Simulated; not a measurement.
Kr2+, 34 electrons, occupied as [Ar] 3d10 4p4 4f2 (not the ground configuration).

Calculated with a radial shooting solver on a logarithmic mesh with Libxc functionals: scalar-relativistic Kohn-Sham, Wu-Cohen GGA, spin-polarised, spherical densities, point nucleus; open shells are filled with parallel spins first.

Energy parts (eV):
| part | energy |
|---|---|
| total | -75779.483 |
| kinetic | 77515.493 |
| electron-nucleus | -181392.047 |
| Hartree | 30667.320 |
| exchange-correlation | -2570.250 |

Orbitals (lengths in bohr, moments of r in powers of bohr; r(90%) holds 90 % of the orbital's charge):
orbital  occ.  eigenvalue (eV)  r(90%)
1s up       1        -14202.65  0.0742
1s down     1        -14202.43  0.0742
2s up       1        -1909.812   0.284
2s down     1        -1909.692   0.284
2p up       3        -1694.565   0.261
2p down     3        -1694.371   0.261
3s up       1        -308.7902   0.788
3s down     1        -308.4836   0.787
3p up       3        -240.1727   0.822
3p down     3        -239.8233   0.821
3d up       5        -126.3824   0.902
3d down     5        -125.9529   0.897
4p up       3         -44.8362    2.35
4p down     1         -41.9186    2.36
4f up       2          -7.8539    6.40

The highest occupied level is 4f up at -7.854 eV. Summed over all electrons, <r^2> = 59.60 bohr^2, which gives a Langevin (diamagnetic) susceptibility term of -47.2 x 10^-6 cm^3/mol. The density falls to 0.001 e/bohr^3 at r = 5.23 bohr. Spin moment in Bohr magnetons: 4.

Cost: the calculation behind this took 0.23 s (wall time) on one thread (processor not recorded).
